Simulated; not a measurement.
Intended: C3H7O (SMILES C[C-](C)O), charge -1, singlet, at a GFN2-xTB geometry (a gas-phase anion, which may not be bound at this level), the program with SVWN5/3-21G.

Here is a job for the program.
Input:
```yaml
crystal:
  periodic: [false, false, false]
  atoms:
    - {symbol: O, position_ang: [0.07243737, 1.40320982, -0.19733602]}
    - {symbol: C, position_ang: [-0.00374291, 0.03902709, 0.51456769]}
    - {symbol: H, position_ang: [0.67877388, 1.90342080, 0.35574421]}
    - {symbol: C, position_ang: [-1.29548155, -0.57666788, -0.04347091]}
    - {symbol: C, position_ang: [1.16825520, -0.77939168, -0.07495182]}
    - {symbol: H, position_ang: [-1.32161314, -0.69032542, -1.14781489]}
    - {symbol: H, position_ang: [1.15603930, -0.89633139, -1.17974156]}
    - {symbol: H, position_ang: [-2.15685030, 0.03773779, 0.23654104]}
    - {symbol: H, position_ang: [2.12944108, -0.31822607, 0.18678398]}
    - {symbol: H, position_ang: [-1.44057069, -1.57307732, 0.39121968]}
    - {symbol: H, position_ang: [1.16109647, -1.78668206, 0.35908608]}
basis:
  gaussian:
    orbitals: 3-21G.json
hamiltonian:
  xc: {name: SVWN5}
total_charge: -1
magnetization: {spin_polarized: true, initial_magnetization: 2}
```
The basis file holds 3-21G in the JSON format of the Basis Set Exchange.

It wrote (shortened):

```
Functional definition: SVWN5
611 factors; integrals over basis functions are off by at most 1.0e-3 eV
mean field evaluation 1: about -5186.8233 eV, gradient 2.8e1 eV
mean field evaluation 2: about -5175.9360 eV, gradient 5.2e1 eV
mean field evaluation 4: about -5190.6624 eV, gradient 1.0e1 eV
mean field evaluation 8: about -5191.2564 eV, gradient 4.4e-1 eV
mean field evaluation 16: about -5191.2088 eV, gradient 2.9e-4 eV
mean field evaluation 32: about -5188.2742 eV, gradient 5.9e0 eV
mean field -5191.20877241 eV, -190.7734036584 hartree, gradient 1.2e-5 eV, S^2 2.001846; 6 other end points of the search recorded, 0 dependent functions left out
reference -5191.20879054 eV, -190.7734043248 hartree; 18, 16 occupied and 32, 34 virtual orbitals, 611 factors
Total energy: -5191.20879054 eV, -190.7734043248 hartree
```

Task: Find the mistake and give the fix.

Result: 2 unpaired electrons were typed, another state of the same parity. The run ends without an error, but with the wrong result: -190.77340 Eh against -190.91426 Eh for the correct input (88.4 kcal/mol). Signs: <S^2> 2.00 in place of 0.00. Mend: 0.
```diff
 total_charge: -1
-magnetization: {spin_polarized: true, initial_magnetization: 2}
```
